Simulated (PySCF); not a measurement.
Ga2(mu-AsH2)2(H)4 (As2Ga2H8), SMILES [AsH2][GaH2].[AsH2][GaH2] (of the two monomers; the molecule is their bridged dimer), neutral, multiplicity 1.

The structure is a stationary point at PBE-D3(BJ)/def2-SVP. The isomer is the one that the SMILES or the coordinates give; other isomers of the formula were not compared.

All values below come from PBE/def2-TZVP (PySCF).

The molecule is in vacuum.

Estimate the frontier levels, gap, dipole moment and polarisability. (An estimate is asked for; the answer gives what the named calculation found.)


```yaml
highest_occupied_level: -6.13 eV
lowest_empty_level: -1.96 eV
orbital_gap: 4.18 eV
dipole_moment: 0.45 D
quadrupole, principal values (traceless, Buckingham form, about the centre of nuclear charge): -4.95, 0.96, 3.98 D·Å
mean_static_polarisability: 142.9 bohr³ (21.18 Å³)
polarisability_principal_values: 98.1, 121.0, 209.7 bohr³
```
